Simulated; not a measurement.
C13H14Hf⁺, that is Hf(C7H7)(C5H4Me) with one electron fewer. The state is a doublet with charge 1. Geometry PBE-D4/def2-SVP, that of the neutral singlet; atoms count from 1.

```xyz
28

Hf   -0.071   -0.216    0.442
C    -1.558   -1.541   -0.766
C    -0.238   -1.731   -1.313
C     0.994   -1.997   -0.616
C     1.212   -2.136    0.802
C     0.251   -2.044    1.871
C    -1.164   -1.791    1.788
C    -1.969   -1.568    0.615
H    -2.335   -1.253   -1.489
H    -0.145   -1.564   -2.397
H     1.900   -2.009   -1.240
H     2.261   -2.242    1.113
H     0.667   -2.092    2.889
H    -1.683   -1.672    2.750
H    -3.019   -1.299    0.803
C     0.401    1.881   -0.876
C     0.510    1.895   -2.374
C    -0.786    2.120   -0.105
C    -0.442    2.104    1.285
C     0.962    1.852    1.385
C     1.479    1.713    0.056
H     1.329    1.240   -2.731
H     0.722    2.922   -2.742
H    -0.429    1.559   -2.856
H    -1.787    2.298   -0.520
H    -1.132    2.265    2.123
H     1.543    1.784    2.314
H     2.526    1.522   -0.212
```

In the def2 sets Hf takes a core potential; there is no spin–orbit coupling.

(1) Estimate the Mulliken populations from the PBE0/def2-SVP orbitals of the program.

(2) Where does the spin sit?

(3) And the Mayer bond orders between heavy atoms (over 0.3)?

Answers

(1) 
| atom | charge (e) | spin (α − β) | d electrons |
| --- | --- | --- | --- |
| Hf1 | 0.77 | 0.34 | 2.29 |
| C2 | -0.14 | -0.09 | – |
| C3 | -0.05 | 0.30 | – |
| C4 | -0.13 | -0.06 | – |
| C5 | -0.07 | 0.19 | – |
| C6 | -0.10 | 0.09 | – |
| C7 | -0.12 | 0.02 | – |
| C8 | -0.06 | 0.25 | – |
| H9 | 0.12 | 0.00 | – |
| H10 | 0.12 | -0.02 | – |
| H11 | 0.12 | 0.00 | – |
| H12 | 0.12 | -0.01 | – |
| H13 | 0.12 | -0.01 | – |
| H14 | 0.12 | 0.00 | – |
| H15 | 0.12 | -0.01 | – |
| C16 | -0.27 | 0.00 | – |
| C17 | 0.05 | 0.00 | – |
| C18 | -0.07 | 0.00 | – |
| C19 | -0.09 | -0.01 | – |
| C20 | -0.09 | 0.00 | – |
| C21 | -0.07 | 0.00 | – |
| H22 | 0.07 | 0.00 | – |
| H23 | 0.10 | 0.00 | – |
| H24 | 0.07 | 0.00 | – |
| H25 | 0.09 | 0.00 | – |
| H26 | 0.10 | 0.00 | – |
| H27 | 0.10 | 0.00 | – |
| H28 | 0.09 | 0.00 | – |
Mulliken values depend strongly on the basis.

(2) Summed by element: Hf 0.34, C 0.70, H -0.04, of 1 unpaired in all. Largest on single atoms: Hf1 0.34, C3 0.30, C8 0.25.

(3) Hf1–C2 0.48 (2.33 Å); Hf1–C3 0.35 (2.32 Å); Hf1–C4 0.47 (2.33 Å); Hf1–C5 0.38 (2.34 Å); Hf1–C6 0.41 (2.34 Å); Hf1–C7 0.43 (2.34 Å); Hf1–C8 0.36 (2.34 Å); Hf1–C18 0.34 (2.50 Å); Hf1–C19 0.35 (2.50 Å); Hf1–C20 0.35 (2.50 Å); Hf1–C21 0.33 (2.50 Å); C2–C3 1.20 (1.44 Å); C2–C8 1.14 (1.44 Å); C3–C4 1.23 (1.44 Å); C4–C5 1.12 (1.44 Å); C5–C6 1.31 (1.44 Å); C6–C7 1.11 (1.44 Å); C7–C8 1.29 (1.44 Å); C16–C17 1.07 (1.50 Å); C16–C18 1.20 (1.43 Å); C16–C21 1.20 (1.43 Å); C18–C19 1.17 (1.43 Å); C19–C20 1.18 (1.43 Å); C20–C21 1.17 (1.43 Å).
